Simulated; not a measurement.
`[F][AlH][SbH2]` + `C=C=N` → `C=C=[N][SbH2]` + `[F][AlH2]`  (cleavage of the Sb–Al bond)

Isolated molecules relaxed with PBE0-D4/def2-TZVP; ΔE leaves out vibrations. CBS: MP2 limit from def2 TZ/QZ plus the TZ coupled-cluster correction, frozen cores. This one scheme is used for every species. DFT in def2-TZVPP. Elements past krypton have def2 core potentials. For Sb outer-core shells are correlated without core-valence functions, which leaves a few kJ/mol of doubt a bond. Each species was taken in one conformer, which may not be the lowest.

```json
{"level": "ωB97X-V", "ΔE (eV)": "0.58"}
{"level": "r2SCAN0", "ΔE (eV)": "0.70"}
{"level": "HF/def2-SVP", "ΔE (eV)": "0.69"}
{"level": "CCSD(T)/def2-SVP", "ΔE (eV)": "0.68"}
```

(1) What does CCSD(T)/CBS give? (Best estimate.)

(2) What do rigid-rotor, harmonic-oscillator terms from PBE0-D4/def2-TZVP frequencies (298.15 K, 1 bar) make of the CCSD(T)/CBS value? (Best estimate.)

Largest T1 diagnostic among the species: 0.015.

Answers

(1) The program gave: +0.62 eV. The listed levels differ from it by -0.04, 0.08, 0.07, 0.06 eV.

(2) The calculation gave: ΔZPE = -0.09 eV, ΔH = +0.52 eV, ΔS = -11 J/(mol·K), ΔG = +0.56 eV.

At CCSD(T), def2-SVP lies +0.05 eV from the extrapolated value and def2-TZVPP −0.03 eV. The D4 term adds −0.04 eV with B3LYP and −0.02 eV with PBE0; it sums over pairs of atoms, weighted by their polarisabilities, and B3LYP, whose exchange is more repulsive, gets the larger term. Leaving LDA and LC-ωPBE aside and taking each functional with its dispersion term where it has one, the values, not all of them listed here, spread over 0.31 eV, from B97M-V to HSE06-D4. LDA lies +0.08 eV from PBE without D4.

B3LYP here is the variant with VWN-RPA as its local correlation; programs differ in this.

CCSD(T)/CBS has its own doubt, a few kJ/mol and more with outer-core shells, so smaller differences from it don't rank the levels.

Wall times of runs on species here (4 to 8 atoms): PBE0-D4/def2-TZVPP single point (4 runs), 0.3 to 3.8 s each; LC-wPBE/def2-TZVPP single point (4 runs), 0.4 to 3 s each; wB97X-V/def2-TZVPP single point (4 runs), 0.85 to 9 s each; B97M-V/def2-TZVPP single point (4 runs), 0.9 to 7 s each; CCSD(T)/def2-TZVPP single point (4 runs), 0.6 to 68 s each; PBE0-D4/def2-TZVP vibrational analysis (4 runs), 3 s to 1.8 min each. They ran on 2 to 4 threads of various Arm Neoverse and Intel Xeon processors. The hosts were shared, and the program was a development build.
